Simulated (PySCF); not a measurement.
Calculation: PBE-D3(BJ)/def2-TZVP // PBE-D3(BJ)/def2-SVP in PySCF. Isolated molecules, 0 K electronic values unless said otherwise. One relaxed conformer stands for a flexible species; it need not be the lowest. 

Reference species: [Au(CNH)(OH)] (neutral, multiplicity 1).

| Item | Value |
|---|---|
| mean distance from the central atom to its bonded neighbours | 1.926 Å |
| coordination number | 2 |
| charge on the central atom (Mulliken) | 0.25 e |
| HOMO–LUMO gap | 3.48 eV |

Changed species: [Au(H2O)(CN)] (L = H2O, X = CN; the reference has L = CNH, X = OH).

Task: What does the change do to the mean distance from the central atom to its bonded neighbours, coordination number, charge on the central atom (Mulliken) and HOMO–LUMO gap?

Result: the mean distance from the central atom to its bonded neighbours rises by 0.129 Å, to 2.055 Å; the coordination number stays essentially unchanged; the charge on the central atom (Mulliken) decreases by 0.10 e, to 0.15 e; the HOMO–LUMO gap goes up by 0.72 eV, to 4.20 eV.
